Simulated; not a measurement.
The numbers below are computed, except where a source is named.
Valence configurations of Np3+ (all share [Rn]). Level of theory: scalar-relativistic Kohn-Sham, LDA (Slater exchange, Perdew-Wang correlation), spin-polarised, spherical densities, finite nucleus; open shells are filled with parallel spins first (spin-orbit coupling, left out, can overturn this in heavy ions); Fermi nuclear charge, rms radius 5.7436 fm (a radial shooting solver on a logarithmic mesh with Libxc functionals). Energies are relative to 5f4; eigenvalues in eV for spin up.

[
 {"valence": "5f4", "E (eV)": "0.000", "moment (Bohr magnetons)": "4", "e(5f)": "-28.183", "e(6d)": "-", "e(7p)": "-", "e(7s)": "-"},
 {"valence": "5f3 6d1", "E (eV)": "6.107", "moment (Bohr magnetons)": "4", "e(5f)": "-31.831", "e(6d)": "-24.750", "e(7p)": "-", "e(7s)": "-"},
 {"valence": "5f3.5 7p0.5", "E (eV)": "6.382", "moment (Bohr magnetons)": "4", "e(5f)": "-31.512", "e(6d)": "-", "e(7p)": "-17.867", "e(7s)": "-"},
 {"valence": "5f3 7p1", "E (eV)": "13.787", "moment (Bohr magnetons)": "4", "e(5f)": "-34.907", "e(6d)": "-", "e(7p)": "-19.004", "e(7s)": "-"},
 {"valence": "5f2 6d2", "E (eV)": "14.356", "moment (Bohr magnetons)": "4", "e(5f)": "-35.626", "e(6d)": "-26.298", "e(7p)": "-", "e(7s)": "-"},
 {"valence": "5f2 6d1 7s1", "E (eV)": "16.010", "moment (Bohr magnetons)": "4", "e(5f)": "-37.540", "e(6d)": "-27.590", "e(7p)": "-", "e(7s)": "-25.825"},
 {"valence": "5f2.5 7p1.5", "E (eV)": "22.379", "moment (Bohr magnetons)": "4", "e(5f)": "-38.369", "e(6d)": "-", "e(7p)": "-20.003", "e(7s)": "-"},
 {"valence": "5f2 7s1 7p1", "E (eV)": "25.064", "moment (Bohr magnetons)": "4", "e(5f)": "-40.688", "e(6d)": "-", "e(7p)": "-20.326", "e(7s)": "-27.489"},
 {"valence": "5f2 7p2", "E (eV)": "32.240", "moment (Bohr magnetons)": "4", "e(5f)": "-41.895", "e(6d)": "-", "e(7p)": "-20.926", "e(7s)": "-"},
 {"valence": "5f1 6d1 7s1 7p1", "E (eV)": "37.324", "moment (Bohr magnetons)": "4", "e(5f)": "-44.749", "e(6d)": "-31.305", "e(7p)": "-20.845", "e(7s)": "-28.344"}
]

NIST lists [Rn] 5f4 as the ground configuration; this level of theory agrees among the configurations tried. The energies are those of spherical high-spin densities, not of single terms.

Run times: 10 timed runs behind this needed 0.31 to 0.33 s of wall time each (median 0.32 s), on one thread (processor not recorded).
